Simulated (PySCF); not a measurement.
Correlation energy of Po (polonium, neutral)

[Xe] 4f14 5d10 6s1 6p5, high-spin 3P determinant (an excited configuration). All numbers are calculated (PySCF 2.14, scalar relativity by spin-free X2C-1e, in aug-cc-pVTZ-DK3 (9s8p6d3f, 84 functions)). Frozen: [Xe] 4f14 5d10; 6 electrons correlated.

MP2 pair energies summed by pair of shells (mhartree):

| pair | energy | share (%) |
| --- | --- | --- |
| 6p-6p | -90.31 | 88.0 |
| 6s-6p | -12.34 | 12.0 |

Total MP2 correlation energy: -102.65 mhartree.

Same-spin part -19.04 and opposite-spin part -83.60 mhartree; SCS-MP2 scales them by 1/3 and 6/5 to -106.67 mhartree.
